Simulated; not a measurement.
Ideal-gas functions of C₂H₂ClO₂Si (`[C]#C[Si](O)(O)Cl`) radical at 500 K and 1 bar, from a frequency run at PBE0-D4/def2-TZVP.

Molar mass 121.58 g/mol, point group C1 (symmetry number 1), electronic degeneracy 2, moments of inertia 173.112, 265.742, 309.601 u Å². Harmonic wavenumbers (cm⁻¹, unscaled): 100, 119, 174, 194, 240, 276, 327, 338, 353, 537, 656, 793, 852, 915, 994, 2175, 3913, 3918.

Use S(trans) = R[1.5 ln M + 2.5 ln T − 1.1517]; rotational temperatures θ = 24.2544 K / I; S(rot) = R[ln(√π/σ · √(T³/θAθBθC)) + 1.5]; for each mode x = 1.438777 ν̃/T, S = R[x/(eˣ − 1) − ln(1 − e⁻ˣ)] and H = RT x/(eˣ − 1); 1 cm⁻¹ = 0.0119627 kJ/mol; R = 8.31446 J/(mol·K).

Q: By hand: the entropy, in J/(mol·K).

A: Translation 179.5. Rotation: θ = 0.1401, 0.0913, 0.0783 K, giving 123.4. Vibration, mode by mode: 18.70, 17.27, 14.15, 13.27, 11.56, 10.45, 9.12, 8.87, 8.53, 5.48, 4.17, 3.05, 2.67, 2.32, 1.93, 0.12, 0.00, 0.00, in all 131.6. Electronic 5.8. Sum 440.3 J/(mol·K).

Q: By hand: H − E and G − E in kJ/mol, counted from the electronic energy.

A: Zero-point energy ½ × 16874 × 0.0119627 = 100.9; thermal vibration 33.2; translation, rotation and pV give 4 RT = 16.6. H − E = 150.7 kJ/mol, and G − E = 150.7 − 500 × 440.3/1000 = -69.4 kJ/mol.

Vibration gives 30 % of the entropy, 36.0 J/(mol·K) of it from the modes under 150 cm⁻¹: soft modes count most, and the harmonic formula is weakest for them. The sum counts one conformer and one mirror image; others add a mixing term.

Wall-clock times of runs on this molecule (8 atoms): PBE0-D4/def2-TZVP relaxation, 1.8 min; PBE0-D4/def2-TZVP vibrational analysis, 4.3 min. They ran on 2 threads (processor not recorded). The program was a development build.
